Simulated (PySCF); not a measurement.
## Levels of Ac⁸⁶⁺ from EOM-EA-GCCSD

Reference: closed-shell Ac⁸⁷⁺, 1s2; one electron is added. Calculated with PySCF 2.14, two-component X2C-1e with screened spin-orbit coupling, an even-tempered Gaussian basis (15 s from 38 bohr⁻², ratio 2.6; 13 p from 50 bohr⁻², ratio 2.6; 6 d from 51 bohr⁻², ratio 2.8; 3 f from 2100 bohr⁻², ratio 2.8); frozen nothing; the 26 highest virtual spinors dropped; of the others 56 kept and the rest restored at second order. No Breit or QED terms. Binding energies in eV.

```csv
level,Koopmans,second order,EOM-CCSD
2s1/2,30343.5,30343.9,30343.9
2p1/2,30096.3,30096.9,30096.9
2p3/2,26481.2,26481.6,26481.6
```

Electric-dipole lines between these computed levels:

```csv
lower,upper,ΔE (eV),vacuum wavelength (nm)
2s1/2,2p1/2,246.92,5.021
2s1/2,2p3/2,3862.3,0.3210
```

For comparison, the ionisation energy of Ac⁸⁶⁺ is 30293.1 ± 0.5 eV (theoretical estimate listed by NIST; NIST Atomic Spectra Database, ionization energies).

Only part of the computed levels is shown.
